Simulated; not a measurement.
Reaction (ligand exchange at a Zn–N bond): `[NH2][ZnH]` + `BS` → `B[S][ZnH]` + NH₃

Program: an electronic-structure code. Geometries: PBE0-D4/def2-TZVP. ΔE: electronic, gas phase. CBS: MP2 limit from def2 TZ/QZ plus the TZ coupled-cluster correction, frozen cores. This one scheme is used for every species. DFT in def2-TZVPP. HSE06 is defined as in plane-wave codes. Scalar relativity is left out up to krypton.

```
           level  ΔE (kcal/mol)  difference from CCSD(T)/CBS
        HSE06-D4          -19.0                         -0.8
        BHLYP-D4          -18.5                         -0.3
         ωB97M-V          -17.8                          0.4
         r2SCANh          -18.4                         -0.2
         LC-ωPBE          -16.6                          1.6
CCSD(T)/def2-SVP          -19.8                         -1.6
   HF/def2-TZVPP          -19.2                         -1.0
  MP2/def2-TZVPP          -17.3                          0.9
 CCSD/def2-TZVPP          -17.3                          0.9
  MP2/def2-QZVPP          -17.7                          0.5
     CCSD(T)/CBS          -18.2                            0
```

Task: What do rigid-rotor, harmonic-oscillator terms from PBE0-D4/def2-TZVP frequencies (298.15 K, 1 bar) make of the CCSD(T)/CBS value? (An estimate is asked.)

Result: Computed: ΔZPE = +1.5 kcal/mol, ΔH = -16.3 kcal/mol, ΔS = -7 J/(mol·K), ΔG = -15.8 kcal/mol.

Largest T1 diagnostic among the species: 0.017.

From PBE to PBE0 (25 % exact exchange), in def2-TZVPP and without D4, ΔE moves by −1.5 kcal/mol. Leaving LDA and LC-ωPBE aside and taking each functional with its dispersion term where it has one, the values, not all of them listed here, spread over 3.5 kcal/mol, from r2SCAN0-D4 to BLYP-D4. LDA lies +0.8 kcal/mol from PBE without D4. At CCSD(T), def2-SVP lies −1.6 kcal/mol from the extrapolated value and def2-TZVPP +0.9 kcal/mol.

Wall times of runs on species here (4 to 6 atoms): CCSD(T)/def2-SVP single point (2 runs), 0.3 to 0.51 s each; PBE0-D4/def2-TZVPP single point (4 runs), 0.46 to 2.5 s each; CCSD(T)/def2-TZVPP single point (2 runs), 1.5 to 1.6 s each; B97M-V/def2-TZVPP single point (4 runs), 1.2 to 6.5 s each; PBE0-D4/def2-TZVP relaxation (4 runs), 2.4 to 28 s each; PBE0-D4/def2-TZVP vibrational analysis (4 runs), 7.5 to 59 s each. They ran on 2 threads of AMD EPYC 7R13 (where recorded). Some hosts were shared, and the program was a development build.
